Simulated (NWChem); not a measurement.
System meant: AlH3O2Cl2; SMILES of its parts O.[Al]([Cl])([Cl])[OH]

NWChem input:

```
start job
memory heap 200 mb stack 900 mb global 1100 mb
geometry units angstroms noautoz
  Al    -0.198751     0.070434     0.146691
  Cl     0.777604     1.911514     0.464907
  Cl     1.061330    -1.604354    -0.212602
  O     -1.735554    -0.203116     0.867692
  H     -1.967980    -0.071103     1.786927
  O     -1.096923     0.095238    -1.588711
  H     -2.013870    -0.078781    -1.307533
  H     -0.811521    -0.645366    -2.144884
end
basis spherical
  * library def2-svp
end
dft
  odft
  mult 2
  xc xpbe96 cpbe96
  iterations 150
  mulliken
end
task dft energy
```

End of the output:

```
 Summary of "ao basis" -> "" (spherical)
 ------------------------------------------------------------------------------
       Tag                 Description            Shells   Functions and Types
 ---------------- ------------------------------  ------  ---------------------
 *                          def2-svp                  on all atoms

  pbe96 is a nonlocal functional; adding pw91lda local functional.

                                 NWChem DFT Module
                                 -----------------

 Summary of "ao basis" -> "ao basis" (spherical)
 ------------------------------------------------------------------------------
       Tag                 Description            Shells   Functions and Types
 ---------------- ------------------------------  ------  ---------------------
 Al                         def2-svp                 8       18   4s3p1d
 Cl                         def2-svp                 8       18   4s3p1d
 O                          def2-svp                 6       14   3s2p1d
 H                          def2-svp                 3        5   2s1p

 Summary of "ao basis" -> "ao basis" (spherical)
 ------------------------------------------------------------------------------
       Tag                 Description            Shells   Functions and Types
 ---------------- ------------------------------  ------  ---------------------
 Al                         def2-svp                 8       18   4s3p1d
 Cl                         def2-svp                 8       18   4s3p1d
 O                          def2-svp                 6       14   3s2p1d
 H                          def2-svp                 3        5   2s1p

  number of electrons :                   66
  multiplicity        :                    2
 ------------------------------------------------------------------------
  no. of electrons and multiplicity not compatible                  66
 ------------------------------------------------------------------------
 ------------------------------------------------------------------------
  current input line :
    23: task dft energy
 ------------------------------------------------------------------------
 ------------------------------------------------------------------------
 There is an error in the input file
 ------------------------------------------------------------------------
 For more information see the NWChem manual at https://nwchemgit.github.io

0: no. of electrons and multiplicity not compatible:Received an Error in Communication
```

Question: Find the fault in this run and fix the input.

Answer: The input was rejected before any calculation. Cause: the multiplicity doesn't fit the number of electrons (an even count wants an odd multiplicity, and the reverse). This input runs:
```
start job
memory heap 200 mb stack 900 mb global 1100 mb
geometry units angstroms noautoz
  Al    -0.198751     0.070434     0.146691
  Cl     0.777604     1.911514     0.464907
  Cl     1.061330    -1.604354    -0.212602
  O     -1.735554    -0.203116     0.867692
  H     -1.967980    -0.071103     1.786927
  O     -1.096923     0.095238    -1.588711
  H     -2.013870    -0.078781    -1.307533
  H     -0.811521    -0.645366    -2.144884
end
basis spherical
  Al library def2-svp
  Cl library def2-svp
  O library def2-svp
  H library def2-svp
end
dft
  xc xpbe96 cpbe96
  iterations 150
  mulliken
end
task dft energy
```
It converges to -1314.15447 Ha (PBE/def2-SVP).
